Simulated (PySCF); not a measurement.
## Tl(CCH)3: one run

Tl(CCH)3 (singlet). PySCF 2.14.0, RKS PBE0, Tl def2-SVP with ECP60, C def2-SVP, H def2-SVP; non-relativistic Hamiltonian with scalar-relativistic core potentials where named; density fitting; no spin-orbit coupling. Purpose: singlet excitations, Tamm-Dancoff PBE0.

```python
mol = gto.M(atom='''
Tl     0.74648    -0.00000    -0.00000
C     -0.31394     0.00000     1.84008
C     -0.91986     0.00000     2.90116
H     -1.44976     0.00000     3.83817
C     -0.31394    -0.00000    -1.84008
C     -0.91986    -0.00000    -2.90116
H     -1.44976    -0.00000    -3.83817
C      2.86982     0.00000     0.00000
C      4.09185     0.00000     0.00000
H      5.16821     0.00000    -0.00000''',
    basis={'Tl': 'def2-SVP', 'C': 'def2-SVP', 'H': 'def2-SVP'},
    ecp={'Tl': 'def2-SVP'},
    charge=0, spin=0)
mf = dft.RKS(mol, xc='PBE0')
mf.grids.atom_grid = (50, 194)
mf = mf.density_fit()  # fitting sets: Tl def2-universal-JKFIT, C def2-universal-JKFIT, H def2-universal-JKFIT
mf.conv_tol = 1e-08; mf.max_cycle = 55
mf.kernel(dm0)  # dm0: converged density of the relaxed state
td = mf.TDA(); td.nstates = 8; td.kernel()
```

Run from Python with OMP_NUM_THREADS=2; the lines above give its settings. Where DIIS fails, smearing, a level shift and second-order steps follow.
It took 68 s on 2 threads of Arm Neoverse V1, with other jobs on the host, from an already converged density.

Task: Where do the frontier levels lie, over both spins?

Result: HOMO -8.09 eV, LUMO -2.16 eV. 

Task: What are the Mulliken charges and spins?

Result: 
```tsv
atom	charge (e)	spin (e)
Tl1	0.456	0.000
C2	0.071	0.000
C3	-0.275	0.000
H4	0.052	0.000
C5	0.071	0.000
C6	-0.275	0.000
H7	0.052	0.000
C8	0.071	0.000
C9	-0.275	0.000
H10	0.052	0.000
```

Task: Which singlet excitations follow (Tamm-Dancoff, 8 states)?

Result: 
| state | eV | oscillator strength |
| --- | --- | --- |
| 1 | 4.64 | 0.0000 |
| 2 | 4.64 | 0.0000 |
| 3 | 4.71 | 0.0000 |
| 4 | 5.14 | 0.1048 |
| 5 | 5.14 | 0.1058 |
| 6 | 5.51 | 0.0000 |
| 7 | 6.37 | 0.0000 |
| 8 | 6.38 | 0.0000 |
Functionals without range separation put charge-transfer states too low; the basis has no diffuse functions.

The geometry was relaxed with r2SCAN (Tl def2-SVP with ECP60, C def2-SVP, H def2-SVP).
